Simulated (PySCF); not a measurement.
Predicted microwave data (PBE0-D3(BJ)/def2-SVP geometry optimisation, gas phase in PySCF) for one isomer of CH7GeNS:

```
Rotational constants : A = 5990, B = 2310, C = 1901 MHz
Dipole components    : |μa| = 1.56 D, |μb| = 1.36 D, |μc| = 0.18 D
Inertial defect      : -37.37 u·Å²
κ                    : -0.80
```

Problem. Which candidate fits, each taken in the one conformer that was computed?
A. `[CH3:1][NH:2][GeH2:3][SH:4]` with C1–N2–Ge3–S4 56°, N2–Ge3–S4–H 70°
B. `[CH3:1][S:2][GeH2:3][NH2:4]` with C1–S2–Ge3–N4 -55°, S2–Ge3–N4–H 162° and -68°
C. `[NH2:1][CH2:2][GeH2:3][SH:4]` with H–N1–C2–Ge3 165° and -75°, N1–C2–Ge3–S4 -43°, C2–Ge3–S4–H 22°

Solution. B. It is C[S][GeH2][NH2], an asymmetric top, point group C1. The candidates at the same level (rigid rotor, commonest isotopes):

```tsv
SMILES	A (MHz)	B (MHz)	C (MHz)	μa (D)	μb (D)	μc (D)	Δ (u·Å²)	point group	rotor
C[S][GeH2][NH2]	5990	2310	1901	1.56	1.36	0.18	-37.37	C1	asymmetric top
C[NH][GeH2][SH]	5291	2304	1744	1.22	0.01	1.39	-25.11	C1	asymmetric top
N[CH2][GeH2][SH]	4169	2834	1814	3.75	0.22	0.16	-20.91	C1	asymmetric top
```

`N[CH2][GeH2][SH]` has A 30 % too low; `C[NH][GeH2][SH]` has A 12 % too low. No structure here is proved a minimum.

Cost: 3 timed runs behind this (PBE0-D3(BJ)/def2-SVP geometry optimisation; inputs of 11 atoms) needed 30 to 39 s of wall time each, on one thread of Arm Neoverse V2 (where recorded). Some hosts were shared, so the times are rough.
